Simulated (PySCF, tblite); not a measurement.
Isomers of C4H9FSi, one GFN2-xTB conformer each. Single-point energies are computed at PBE0/pcSseg-1 (PySCF, gas phase, no added dispersion term), electronic only.

```csv
SMILES,GFN2-xTB relative energy (kJ/mol)
C[C@@]1([SiH3])C[C@H]1F,222.6
FC[C@@H]1CC[SiH2]1,227.1
F[SiH]1CCCC1,0.0
C/C=C(/[SiH3])CF,235.9
C=C(F)C[SiH2]C,247.8
```

Conformers: `[F:1][CH2:2][C@@H:3]1[CH2:4][CH2:5][SiH2:6]1` with F1–C2–C3–C4 64°, C2–C3–C4–C5 -136°, C3–C4–C5–Si6 13°, C4–C5–Si6–C3 -11°, C2–C3–Si6–C5 130°; `[F:1][SiH:2]1[CH2:3][CH2:4][CH2:5][CH2:6]1` with F1–Si2–C3–C4 -128°, Si2–C3–C4–C5 38°, C3–C4–C5–C6 -51°, C4–C5–C6–Si2 37°; `[CH3:1]/[CH:2]=[C:3](/[SiH3:4])[CH2:5][F:6]` with C2–C3–C5–F6 179°; `[CH2:1]=[C:2]([F:3])[CH2:4][SiH2:5][CH3:6]` with C1–C2–C4–Si5 -107°, C2–C4–Si5–C6 -179°.

**Question.** What does PBE0/pcSseg-1 give for the same structures?

**Answer.** 
```tsv
SMILES	PBE0/pcSseg-1 E (Eh)	PBE0/pcSseg-1 (kJ/mol)	GFN2-xTB (kJ/mol)	point group
F[SiH]1CCCC1	-546.80255	0.0	0.0	C1
C=C(F)C[SiH2]C	-546.71260	236.2	247.8	C1
FC[C@@H]1CC[SiH2]1	-546.69934	271.0	227.1	C1
C/C=C(/[SiH3])CF	-546.69153	291.5	235.9	near Cs
C[C@@]1([SiH3])C[C@H]1F	-546.68571	306.8	222.6	C1
```

Both levels put the same isomer lowest; measured from each level's own lowest isomer, the values differ by up to 84.2 kJ/mol (C[C@@]1([SiH3])C[C@H]1F: 222.6 against 306.8). As drawn, the lowest has an Si–F bond, which the highest lacks; the highest has a three-membered ring, which the lowest lacks.

**Question.** Which frontier levels, dipoles and rotational constants go with these structures?

**Answer.** 
```tsv
SMILES	HOMO (eV, PBE0/pcSseg-1)	LUMO (eV)	dipole (D)	A, B, C (MHz)
F[SiH]1CCCC1	-8.16	0.81	1.89	4767, 2303, 1865
C=C(F)C[SiH2]C	-7.05	0.51	2.06	6341, 1350, 1259
FC[C@@H]1CC[SiH2]1	-7.91	0.30	1.70	4419, 2170, 1834
C/C=C(/[SiH3])CF	-7.35	-0.14	2.52	3538, 2028, 1330
C[C@@]1([SiH3])C[C@H]1F	-7.81	0.65	1.27	4609, 1887, 1701
```

**Question.** What happens when harmonic zero-point energies from GFN2-xTB frequencies are added?

**Answer.** 
```
                 SMILES  ZPE (kJ/mol)  electronic (kJ/mol)  with ZPE (kJ/mol)
           F[SiH]1CCCC1         320.5                  0.0                0.0
         C=C(F)C[SiH2]C         299.0                236.2              214.6
     FC[C@@H]1CC[SiH2]1         308.9                271.0              259.4
       C/C=C(/[SiH3])CF         295.2                291.5              266.2
C[C@@]1([SiH3])C[C@H]1F         298.8                306.8              285.0
```

The zero-point energies span 25.3 kJ/mol. The order is unchanged.

Wall time of the runs with 15 atoms in the input: PBE0/pcSseg-1 NMR shielding in PySCF (5 runs), 15 to 30 s each. They ran on one thread of various Arm Neoverse processors (where recorded). Some hosts were shared, so the times are rough.
